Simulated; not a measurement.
Program: an electronic-structure code.

input.yaml

```yaml
crystal:
  periodic: [false, false, false]
  atoms:
    - { symbol: B, position_ang: [-0.3071, 1.612, 0.1314] }
    - { symbol: S, position_ang: [1.2656, 0.772, 0.4695] }
    - { symbol: Ge, position_ang: [0.3474, -1.2185, 0.0475] }
    - { symbol: Cl, position_ang: [-0.0603, -1.3652, -2.0404] }
    - { symbol: H, position_ang: [-0.6081, 2.0031, -0.9959] }
    - { symbol: H, position_ang: [-1.1292, 1.8548, 0.992] }
    - { symbol: H, position_ang: [1.4376, -2.3197, 0.4209] }
    - { symbol: H, position_ang: [-0.8537, -1.3955, 0.9192] }
basis:
  gaussian: { orbitals: def2-SVP }
hamiltonian:
  xc: { name: BHLYP }
  dispersion: d4
neb:
  order_check: false
  images: 0
  f_tol: 0.03
  max_iterations: 8
  final_atoms:
    - { symbol: B, position_ang: [-0.3071, 1.612, 0.1314] }
    - { symbol: S, position_ang: [1.2656, 0.772, 0.4695] }
    - { symbol: Ge, position_ang: [0.3474, -1.2185, 0.0475] }
    - { symbol: Cl, position_ang: [-0.0603, -1.3652, -2.0404] }
    - { symbol: H, position_ang: [-0.6081, 2.0031, -0.9959] }
    - { symbol: H, position_ang: [-1.1292, 1.8548, 0.992] }
    - { symbol: H, position_ang: [1.4376, -2.3197, 0.4209] }
    - { symbol: H, position_ang: [2.44494, 0.67394, 1.17939] }
  initial_path:
    images:
      - { positions_ang: [[-0.3071, 1.612, 0.1314], [1.2656, 0.772, 0.4695], [0.3474, -1.2185, 0.0475], [-0.0603, -1.3652, -2.0404], [-0.6081, 2.0031, -0.9959], [-1.1292, 1.8548, 0.992], [1.4376, -2.3197, 0.4209], [-0.8537, -1.3955, 0.9192]] }
      - { positions_ang: [[-0.33923794, 1.58792147, 0.12946297], [1.19466092, 0.71177748, 0.52326407], [0.27930658, -1.24711657, -0.00032403], [-0.01523049, -1.33353372, -2.09870376], [-0.57258675, 2.01215385, -0.99431647], [-1.19948157, 1.82396736, 0.9479158], [1.32844275, -2.37584271, 0.39590815], [-0.58367349, -1.23632717, 1.04099327]] }
      - { positions_ang: [[-0.37137589, 1.56384295, 0.12752595], [1.12372184, 0.65155497, 0.57702813], [0.21121316, -1.27573313, -0.04814806], [0.02983901, -1.30186744, -2.15700752], [-0.53707351, 2.02120769, -0.99273294], [-1.26976315, 1.79313471, 0.9038316], [1.2192855, -2.43198541, 0.37091629], [-0.31364697, -1.07715434, 1.16278654]] }
      - { positions_ang: [[-0.40351383, 1.53976442, 0.12558892], [1.05278276, 0.59133245, 0.6307922], [0.14311974, -1.3043497, -0.09597209], [0.07490852, -1.27020116, -2.21531128], [-0.50156026, 2.03026154, -0.9911494], [-1.34004472, 1.76230207, 0.8597474], [1.11012825, -2.48812812, 0.34592444], [-0.04362046, -0.9179815, 1.2845798]] }
      - { positions_ang: [[-0.43565177, 1.5156859, 0.12365189], [0.98184368, 0.53110994, 0.68455626], [0.07502632, -1.33296627, -0.14379611], [0.11997802, -1.23853488, -2.27361504], [-0.46604701, 2.03931538, -0.98956587], [-1.41032629, 1.73146943, 0.81566321], [1.000971, -2.54427082, 0.32093259], [0.22640605, -0.75880867, 1.40637307]] }
      - { positions_ang: [[-0.40351383, 1.53976442, 0.12558892], [1.05278276, 0.59133245, 0.6307922], [0.14311974, -1.3043497, -0.09597209], [0.07490852, -1.27020116, -2.21531128], [-0.50156026, 2.03026154, -0.9911494], [-1.34004472, 1.76230207, 0.8597474], [1.11012825, -2.48812812, 0.34592444], [0.78103954, -0.4006215, 1.3496273]] }
      - { positions_ang: [[-0.37137589, 1.56384295, 0.12752595], [1.12372184, 0.65155497, 0.57702813], [0.21121316, -1.27573313, -0.04814806], [0.02983901, -1.30186744, -2.15700752], [-0.53707351, 2.02120769, -0.99273294], [-1.26976315, 1.79313471, 0.9038316], [1.2192855, -2.43198541, 0.37091629], [1.33567303, -0.04243434, 1.29288154]] }
      - { positions_ang: [[-0.33923794, 1.58792147, 0.12946297], [1.19466092, 0.71177748, 0.52326407], [0.27930658, -1.24711657, -0.00032403], [-0.01523049, -1.33353372, -2.09870376], [-0.57258675, 2.01215385, -0.99431647], [-1.19948157, 1.82396736, 0.9479158], [1.32844275, -2.37584271, 0.39590815], [1.89030651, 0.31575283, 1.23613577]] }
      - { positions_ang: [[-0.3071, 1.612, 0.1314], [1.2656, 0.772, 0.4695], [0.3474, -1.2185, 0.0475], [-0.0603, -1.3652, -2.0404], [-0.6081, 2.0031, -0.9959], [-1.1292, 1.8548, 0.992], [1.4376, -2.3197, 0.4209], [2.44494, 0.67394, 1.17939]] }
```

Command:

```bash
$ dft run input.yaml --threads 2 --pin off --max-ram 3072MiB --backend cpu --events-out ev --progress --plain --runs-dir out
```

Q: What does the program answer?

A: The input was rejected before any iteration.

```
Error: 2 input errors — fix all and re-run
  1. invalid value for `neb.images`: must be ≥ 1; got 0
  2. invalid value for `neb.initial_path`: its number of entries is 9 where neb.images is 0 — a listed band holds both endpoints and every movable image in path order, neb.images + 2 = 2 entries, and is never re-spaced: set neb.images to 7, or list 2 entries
```

Timing: the BHLYP-D4/def2-SVP path search behind this (8 atoms in its input) lasted 0.03 s of wall time on 2 threads of Arm Neoverse V1. The host was shared, so the time is rough. The program was a development build.
